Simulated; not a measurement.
Species: At II. Configuration: [Hg] 6p4 (the NIST ground configuration).

All-electron calculation, Dirac Kohn-Sham, PBE, spin-unpolarised, spherical densities, finite nucleus; open shells fill j = l - 1/2 first; Fermi nuclear charge, rms radius 5.5391 fm. Program: a radial shooting solver on a logarithmic mesh with Libxc functionals.

Energy parts (eV):
part                       energy
total                  -623663.75
kinetic                 735266.08
electron-nucleus      -1585252.71
Hartree                 237624.54
exchange-correlation    -11301.66

Orbitals (lengths in bohr, moments of r in powers of bohr; r(max) is where P^2 peaks; r(90%) holds 90 % of the orbital's charge):
| orbital | occ. | eigenvalue (eV) | r(90%) | <1/r> | r(max) |
|---|---|---|---|---|---|
| 1s1/2 | 2 | -95679.61 | 0.0281 | 107.1 | 0.009301 |
| 2s1/2 | 2 | -17337.50 | 0.100 | 26.67 | 0.05456 |
| 2p1/2 | 2 | -16682.18 | 0.0872 | 26.64 | 0.03964 |
| 2p3/2 | 4 | -14082.49 | 0.0995 | 20.80 | 0.04771 |
| 3s1/2 | 2 | -4235.831 | 0.244 | 9.767 | 0.1536 |
| 3p1/2 | 2 | -3936.923 | 0.235 | 9.680 | 0.1428 |
| 3p3/2 | 4 | -3350.889 | 0.259 | 8.149 | 0.1590 |
| 3d3/2 | 4 | -2860.994 | 0.233 | 8.051 | 0.1231 |
| 3d5/2 | 6 | -2737.745 | 0.239 | 7.719 | 0.1275 |
| 4s1/2 | 2 | -1003.838 | 0.521 | 4.162 | 0.3440 |
| 4p1/2 | 2 | -872.2837 | 0.527 | 4.054 | 0.3409 |
| 4p3/2 | 4 | -725.9408 | 0.576 | 3.526 | 0.3733 |
| 4d3/2 | 4 | -511.9101 | 0.595 | 3.334 | 0.3632 |
| 4d5/2 | 6 | -484.6158 | 0.610 | 3.218 | 0.3729 |
| 4f5/2 | 6 | -205.7417 | 0.653 | 2.906 | 0.3254 |
| 4f7/2 | 8 | -199.2477 | 0.662 | 2.861 | 0.3298 |
| 5s1/2 | 2 | -194.0055 | 1.12 | 1.769 | 0.7374 |
| 5p1/2 | 2 | -146.9638 | 1.20 | 1.651 | 0.7677 |
| 5p3/2 | 4 | -117.1681 | 1.32 | 1.458 | 0.8421 |
| 5d3/2 | 4 | -50.1637 | 1.64 | 1.197 | 0.9500 |
| 5d5/2 | 6 | -46.2473 | 1.69 | 1.153 | 0.9779 |
| 6s1/2 | 2 | -27.3380 | 2.78 | 0.6731 | 1.710 |
| 6p1/2 | 2 | -16.6165 | 3.35 | 0.5633 | 1.956 |
| 6p3/2 | 2 | -13.3033 | 3.80 | 0.4910 | 2.203 |

The highest occupied level is 6p3/2 at -13.303 eV. Summed over all electrons, <r^2> = 63.27 bohr^2, which gives a Langevin (diamagnetic) susceptibility term of -50.1 x 10^-6 cm^3/mol.

Time and hardware: the run behind this took 0.22 s on one thread (processor not recorded).
